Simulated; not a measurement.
Ionisation ladder of antimony, from Sb XXX to Sb XXXIV. Each ion is in the ground configuration listed by NIST, and IE = E(next ion) - E(this ion). All-electron calculation, Dirac Kohn-Sham, PBE, spin-unpolarised, spherical densities, finite nucleus; open shells are shared between the two j in proportion to 2j + 1; Fermi nuclear charge, rms radius 4.6802 fm. Program: a radial shooting solver on a logarithmic mesh with Libxc functionals.

species    configuration  E (hartree)  IE, Delta-SCF (eV)  -e(HOMO) (eV)   HOMO  IE, NIST (eV)    kind  error (eV)
Sb XXX          [Ar] 3d4  -5931.39481              1690.5         1644.2  3d5/2           1698  theory        -7.5
Sb XXXI         [Ar] 3d3  -5869.26858              1774.3         1727.1  3d5/2           1781  theory        -6.7
Sb XXXII        [Ar] 3d2  -5804.06372              1859.5         1811.4  3d5/2           1869  theory        -9.5
Sb XXXIII       [Ar] 3d1  -5735.72848              1946.0         1897.1  3d5/2           1954  theory        -8.0
Sb XXXIV            [Ar]  -5664.21253              2215.1         2155.9  3p3/2           2190  theory       +25.1

Reference values: NIST Atomic Spectra Database (exp. = measured, semi-emp. = semi-empirical, theory = theoretical value adopted there). The ionisation energy per charge of the ion left behind rises most, in proportion, at Sb XXXIV ([Ar]), from 58.971 to 65.150 eV. Spin polarisation and multiplet splitting are left out, so open shells lie too high by an amount that depends on their filling. Sharing an open shell by 2j + 1 raises it above the true ground level by a part of the spin-orbit splitting, which enters the differences from NIST.

Beside tabulated values, note that spin-unpolarised runs miss the spin-polarisation part of the exchange energy of open shells.

Time and hardware: 6 timed runs behind this took 0.07 to 5.2 s of wall time each (median 0.095 s), on one thread (processor not recorded).
